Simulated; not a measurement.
W(CNMe)(CO)5 (C₇H₃NO₅W) was relaxed with r2SCAN-D4 (def2-SVP) in these states: neutral singlet, neutral triplet. The geometries follow in no particular order.

In the def2 sets W takes a core potential; there is no spin–orbit coupling.

A:

```xyz
17

W     0.5440   -0.6061   -0.8688
C    -0.4282    0.4761    0.6834
N    -0.9660    1.0753    1.5424
C    -1.6082    1.7914    2.5681
H    -2.6974    1.7929    2.4068
H    -1.2521    2.8332    2.5852
H    -1.3962    1.3294    3.5449
C     1.4829   -1.6502   -2.3671
O     2.0103   -2.2366   -3.2086
C    -0.2295    0.7138   -2.2611
O    -0.6601    1.4483   -3.0366
C     1.3091   -1.9174    0.5364
O     1.7352   -2.6480    1.3180
C    -1.1312   -1.8024   -1.0726
O    -2.0636   -2.4688   -1.1868
C     2.2112    0.5992   -0.6520
O     3.1397    1.2699   -0.5318
```

B:

```xyz
17

W     0.790   -0.692    0.656
C    -0.321    0.553   -0.690
N    -0.976    1.228   -1.391
C    -1.743    2.040   -2.247
H    -2.107    2.925   -1.703
H    -2.605    1.474   -2.633
H    -1.126    2.372   -3.096
C     1.044   -1.859    2.337
O     1.060   -2.488    3.309
C    -1.228   -0.690    1.730
O    -1.862   -1.054    2.634
C     2.459   -0.496   -0.535
O     3.506   -0.536   -1.036
C     1.351    0.971    1.734
O     1.661    1.904    2.336
C     0.212   -2.361   -0.405
O    -0.115   -3.292   -1.001
```

Problem. Judge from the bond lengths which geometry belongs to which state (an estimate).

Solution. A is the neutral singlet (W1–C10 2.069 Å, W1–C2 2.127 Å, C10–O11 1.152 Å); B is the neutral triplet (W1–C10 2.286 Å, W1–C2 2.144 Å, C10–O11 1.163 Å).

At PBE0-D4/def2-TZVP a singlet lies 2.94 eV below the neutral triplet.

Of two timed runs behind this (r2SCAN-D4/def2-SVP relaxation; inputs of 17 atoms), the shorter took 53 s of wall time and the longer 5.3 min, on 4 threads of Arm Neoverse V2. Launch command: `dft run in.yaml --threads 4 --pin off --events-out ev --progress --plain --max-ram 6963MiB`. The hosts were shared, and the program was a development build.
